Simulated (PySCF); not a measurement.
## Spinor energies of Pa⁴⁶⁺ (protactinium, charge +46)

Start: [Kr] 4d9; 4d3/2 filled at m_j = -3/2, -1/2, +1/2, +3/2; 4d5/2 filled at m_j = -3/2, -1/2, +1/2, +3/2, +5/2. Calculated with PySCF 2.14 in an even-tempered Gaussian basis (16 s from 6.3 bohr⁻², ratio 2.8; 14 p from 8.2 bohr⁻², ratio 2.8; 9 d from 8.2 bohr⁻², ratio 2.8; 3 f from 36 bohr⁻², ratio 3): generalised Hartree-Fock with the X2C-1e Hamiltonian and a Gaussian nucleus; one run each with spin-orbit coupling (SO) switched off, then screened by Boettger's factors.

```tsv
spinor shell	electrons	ε, spin-free (eV)	ε, screened SO (eV)	weight of nominal j (screened SO)	rms radius, screened SO (bohr)
1s1/2	2	-115432.1	-115358.8	1.000	0.0155
2s1/2	2	-23407.0	-23383.6	1.000	0.0630
2p1/2	2	-19926.2	-22595.4	1.000	0.0528
2p3/2	4	-19926.2	-18967.8	1.000	0.0622
3s1/2	2	-7534.0	-7526.2	1.000	0.159
3p1/2	2	-6545.6	-7172.3	1.000	0.151
3p3/2	4	-6545.6	-6313.3	1.000	0.169
3d3/2	4	-5660.8	-5764.1	1.000	0.147
3d5/2	6	-5660.8	-5587.0	1.000	0.151
4s1/2	2	-3286.9	-3284.2	1.000	0.330
4p1/2	2	-2924.2	-3125.3	1.000	0.328
4p3/2	4	-2924.2	-2848.0	1.000	0.363
4d3/2	4	-2576.6	-2608.6	0.998	0.345
4d5/2	5	-2576.6	-2553.5	0.999	0.354
```

```
   quantity     spin-free   screened SO
E (hartree)  -25785.23169  -25864.17761
        M_J           5/2           5/2
       ⟨J²⟩         8.750         8.750
       ⟨L²⟩         6.000         6.221
       ⟨S²⟩         0.750         0.971
```

Each row is a mean over spinors that exchange with the open shell spreads, by up to 18.456 eV (4p3/2).

Breit and QED terms are absent; they matter most for the inner s and p1/2 levels.

Densities and radii are taken from the X2C orbitals without a picture-change correction, which distorts them close to the nucleus.

Without spin-orbit coupling the j labels of p, d and f shells carry no meaning; the spin-free column gives the mean over the occupied spinors of each nl shell.
